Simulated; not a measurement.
Values are calculated unless marked as measured or tabulated.
All-electron atom: Se IV in [Ar] 3d10 4s1 4p1 4f1 (not the ground configuration).

Level of theory: Dirac Kohn-Sham, RPBE, spin-unpolarised, spherical densities, finite nucleus; open shells fill j = l - 1/2 first; Fermi nuclear charge, rms radius 4.14 fm (a radial shooting solver on a logarithmic mesh with Libxc functionals).

Energy parts (eV):
| part | energy |
|---|---|
| total | -66029.819 |
| kinetic | 67615.804 |
| electron-nucleus | -158060.877 |
| Hartree | 26777.827 |
| exchange-correlation | -2362.572 |

Orbitals (lengths in bohr, moments of r in powers of bohr; <r^-3> diverges for s and p1/2):
orbital  occ.  eigenvalue (eV)      <r>   <r^-3>
1s1/2       2        -12548.75  0.04407        -
2s1/2       2        -1652.521   0.1956        -
2p1/2       2        -1486.971   0.1685        -
2p3/2       4        -1445.202   0.1723     1177
3s1/2       2        -258.9141   0.5731        -
3p1/2       2        -202.2543   0.5811        -
3p3/2       4        -196.3687   0.5915    167.4
3d3/2       4         -98.7002   0.6200    20.64
3d5/2       6         -97.7940   0.6241    20.00
4s1/2       1         -55.0513    1.596        -
4p1/2       1         -41.9483    1.795        -
4p3/2       0         -41.2884    1.819    18.93
4d3/2       0         -23.2258    2.496    1.575
4d5/2       0         -23.1576    2.504    1.538
4f5/2       1         -11.8572    4.120  0.03929
4f7/2       0         -11.8566    4.120  0.03927
5s1/2       0         -21.1385    3.550        -
5p1/2       0         -17.3210    4.017        -
5p3/2       0         -17.1541    4.054    4.804
5f5/2       0          -6.9340    7.455  0.02139
5f7/2       0          -6.9336    7.455  0.02137

The highest occupied level is 4f5/2 at -11.857 eV. The configuration is held as typed, so some empty levels lie below it. The electron density at the nucleus is 3.977e+04 e/bohr^3. The density falls to 0.001 e/bohr^3 at r = 4.44 bohr. Summed over all electrons, <r^2> = 34.06 bohr^2, which gives a Langevin (diamagnetic) susceptibility term of -27 x 10^-6 cm^3/mol.

Timing: the calculation behind this took 0.13 s on one thread (processor not recorded).
